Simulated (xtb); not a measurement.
Intended: H$_{2}$Zn, singlet, geometry from GFN2-xTB (such geometries of metal compounds can be far from the true shape), GFN2-xTB with ALPB(water) run with xtb.

Here is a job for xtb.
```
$ xtb mol.xyz --gfn 2 --chrg 0 --uhf 0 --alpb dmo --json

# file mol.xyz
3

Zn     0.00000000     0.00000000     0.00000000
H     -0.00000000    -0.00000000    -1.49925704
H      0.00000000     0.00000000     1.49925704
```

What the program printed (banner, timings and long lists left out):

```
   ID    Z sym.   atoms
    1   30 Zn     1
    2    1 H      2, 3

           -------------------------------------------------
          |                Calculation Setup                |
           -------------------------------------------------

########################################################################
[ERROR] Program stopped due to fatal error
-2- Could not setup defaults
-1- solv_model_loadInternalParam: solvent: 'dmo' is not parametrized
########################################################################
```

Diagnose this run.

The solvent name is misspelt. The program stops before any SCF cycle: `-1- solv_model_loadInternalParam: solvent: 'dmo' is not parametrized`. Mend: a solvent from the ALPB list, here water as intended.
```diff
-$ xtb mol.xyz --gfn 2 --chrg 0 --uhf 0 --alpb dmo --json
+$ xtb mol.xyz --gfn 2 --chrg 0 --uhf 0 --alpb water --json
```
The mended run converges to -1.56706 Eh.
